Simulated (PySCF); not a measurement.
## 29Si chemical shifts

- geometry from GFN2-xTB
- PBE0/pcSseg-1 with gauge-including orbitals
- code: PySCF 2.14.0 with density-fitted response routines
- no relativistic terms, single conformer, one averaged value for each set of equivalent atoms, no solvent

Shieldings were converted by a linear fit to measured shifts: 29Si (scatter 8.9 ppm rms, 25.8 ppm with the 6 outliers that the fit left out vs TMS, solution or neat liquid). Occasional misses reach two or three times the rms, and more in compound classes unlike the fitted ones.

**Question.** Give the 29Si shifts of `[SiH3][SiH2]C[Si@@H](Cl)N([SiH3])[SiH3]`, `[SiH3]O[SiH2]SCC1CC1`, `P[SiH2][SiH2]OC1CCCC1`, `CN([SiH3])C[SiH2]C(N)=O`.

**Answer.** 
```csv
compound,environment,δ (ppm)
[SiH3:1][SiH2:2][CH2:3][Si@@H:4]([Cl:5])[N:6]([SiH3:7])[SiH3:8],"Si4: silicon bonded to C, Cl, N, H",-6.6
[SiH3:1][SiH2:2][CH2:3][Si@@H:4]([Cl:5])[N:6]([SiH3:7])[SiH3:8],"Si7/8: silicon bonded to N, 3 H (×2)",-47.9
[SiH3:1][SiH2:2][CH2:3][Si@@H:4]([Cl:5])[N:6]([SiH3:7])[SiH3:8],"Si2: silicon bonded to C, Si, 2 H",-74.4
[SiH3:1][SiH2:2][CH2:3][Si@@H:4]([Cl:5])[N:6]([SiH3:7])[SiH3:8],"Si1: silicon bonded to Si, 3 H",-102.7
[SiH3:1][O:2][SiH2:3][S:4][CH2:5][CH:6]1[CH2:7][CH2:8]1,"Si3: silicon bonded to O, S, 2 H",-25.0
[SiH3:1][O:2][SiH2:3][S:4][CH2:5][CH:6]1[CH2:7][CH2:8]1,"Si1: silicon bonded to O, 3 H",-41.7
[PH2:1][SiH2:2][SiH2:3][O:4][CH:5]1[CH2:6][CH2:7][CH2:8][CH2:9]1,"Si3: silicon bonded to O, Si, 2 H",-29.8
[PH2:1][SiH2:2][SiH2:3][O:4][CH:5]1[CH2:6][CH2:7][CH2:8][CH2:9]1,"Si2: silicon bonded to P, Si, 2 H",-84.2
[CH3:1][N:2]([SiH3:3])[CH2:4][SiH2:5][C:6]([NH2:7])=[O:8],"Si3: silicon bonded to N, 3 H",-43.4
[CH3:1][N:2]([SiH3:3])[CH2:4][SiH2:5][C:6]([NH2:7])=[O:8],"Si5: silicon bonded to 2 C, 2 H",-47.3
```

**Question.** Match the shifts -7.7, -36.5, -44.9, -62.2 ppm to `C=C/C([SiH3])=P\CC#N`, `C#CC[C@](F)([SiH2]C)C1CC1`, `CC[C@@H]1CC[Si@H]1P`, `CP1CC[SiH2]CC1`.

**Answer.** -7.7: CC[C@@H]1CC[Si@H]1P (silicon bonded to 2 C, P, H, in a 4-membered ring); -36.5: C#CC[C@](F)([SiH2]C)C1CC1 (silicon bonded to 2 C, 2 H); -44.9: CP1CC[SiH2]CC1 (silicon bonded to 2 C, 2 H, in a 6-membered ring); -62.2: C=C/C([SiH3])=P\CC#N (silicon bonded to C, 3 H).

Run times: 8 timed runs behind this (PBE0/pcSseg-1 NMR shielding; inputs of 16 to 24 atoms) needed 28 s to 2.4 min of wall time each (median 95 s), on one thread of various AMD EPYC, Arm Neoverse and Intel Xeon processors (where recorded). Some hosts were shared with other jobs.
